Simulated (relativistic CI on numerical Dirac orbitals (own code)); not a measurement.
Judd-Ofelt analysis for Md³⁺

These numbers are calculated, not measured: Dirac-Coulomb-Breit CI, KLI orbitals optimised for each configuration, a model potential for QED, valence Slater integrals scaled by 0.85 (own radial code, finite nucleus).

Configuration 5f12 alone, in intermediate coupling. Take Ω₂ = 2.04, Ω₄ = 4.08, Ω₆ = 4.61 (10⁻²⁰ cm²) and refractive index n = 1.64 as given. A_ED = 64π⁴e²ν³ n(n² + 2)²/[27h(2J + 1)] Σ Ω_λ |U^λ|², in Gaussian units with ν in cm⁻¹, and A_MD is n³ times the free-ion magnetic-dipole rate; a dash marks a rate that is forbidden or under 2 % of the level's free-ion decay.

Emitting level 1D_2 at 14291 cm⁻¹ (radiative decay alone: multiphonon quenching in a host is left out, and the level can lie too high or too low):

| To | ν (cm⁻¹) | U² squared | U⁴ squared | U⁶ squared | Free-ion A(M1) (s⁻¹) |
| --- | --- | --- | --- | --- | --- |
| 3H_6 | 14291 | 0.0000 | 0.0568 | 0.1682 | - |
| 3F_4 | 10631 | 0.6446 | 0.0068 | 0.0707 | - |

(1) Give the rates, branching ratios and the radiative lifetime.

## Answers

(1) The rates are:

| To | λ (nm) | A_ED (s⁻¹) | A_MD (s⁻¹) | β (%) |
| --- | --- | --- | --- | --- |
| 3H_6 | 700 | 1710 | 0 | 59.5 |
| 3F_4 | 941 | 1160 | 0 | 40.5 |

τ_rad = 3.49e-04 s. Computed level positions enter as ν³, so measured ones would change the rates. For the strongest line (700 nm) and an assumed effective width Δλ = 15 nm (300 cm⁻¹), the Füchtbauer-Ladenburg formula σ = λ⁴A/(8πcn²Δλ) gives a peak emission cross-section of 1.4 × 10⁻²⁰ cm². The line to 3F_4 has a large U² element and is therefore hypersensitive to the surroundings through Ω₂.

Time and hardware: the calculation behind this took 0.13 s of wall time on one thread (processor not recorded).
